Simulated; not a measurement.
CH₇AlFNSi. The species carries charge 0 and has multiplicity 1. The bonds changed during the relaxation, so this is another structure than the one it started from. Geometry: relaxed with PBE0-D4/def2-TZVP. It is one conformer, not always the lowest.

```xyz
12

N    -1.489   -0.347    0.146
C    -1.109   -0.123   -1.277
F    -0.824   -1.319   -1.894
Al    0.007    1.031   -0.142
Si    2.012    0.045    0.857
H    -2.479   -0.352    0.359
H    -1.066   -1.200    0.494
H    -1.959    0.335   -1.785
H    -0.488    2.533   -0.007
H     1.830   -1.428    1.042
H     2.341    0.603    2.201
H     3.224    0.222    0.006
```

**Question.** What is the dipole moment at r2SCAN/def2-TZVPP? (Estimate.)

**Answer.** Computed: 3.03 D, with components (-2.85, -0.55, 0.89) D in this frame, pointing from negative to positive charge.

**Question.** And with PBE, B3LYP, ωB97M-V? (Best estimate.)

**Answer.** The calculation gave: PBE 3.03 D, B3LYP 2.96 D, ωB97M-V 2.97 D.

**Question.** Give the Mulliken charges with r2SCAN, ωB97M-V, B3LYP in def2-TZVPP. (Estimate.)

**Answer.** The program gave:
| atom | r2SCAN | ωB97M-V | B3LYP |
| --- | --- | --- | --- |
| N1 | -0.17 | -0.14 | -0.17 |
| C2 | -0.02 | -0.06 | -0.01 |
| F3 | -0.24 | -0.23 | -0.24 |
| Al4 | 0.45 | 0.36 | 0.38 |
| Si5 | 0.00 | -0.08 | 0.02 |
| H6 | 0.15 | 0.13 | 0.15 |
| H7 | 0.17 | 0.15 | 0.16 |
| H8 | 0.06 | 0.10 | 0.08 |
| H9 | -0.17 | -0.12 | -0.15 |
| H10 | -0.08 | -0.04 | -0.08 |
| H11 | -0.07 | -0.03 | -0.07 |
| H12 | -0.07 | -0.03 | -0.07 |

B3LYP here is the variant with VWN-RPA as its local correlation; programs differ in this.

Wall-clock times of runs on this molecule (12 atoms): PBE0-D4/def2-TZVPP single point, 3 s; wB97M-V/def2-TZVPP single point, 13 s; PBE0-D4/def2-TZVP relaxation, 56 s. They ran on 4 threads of Arm Neoverse V2. The hosts were shared, so the times are rough. The program was a development build.
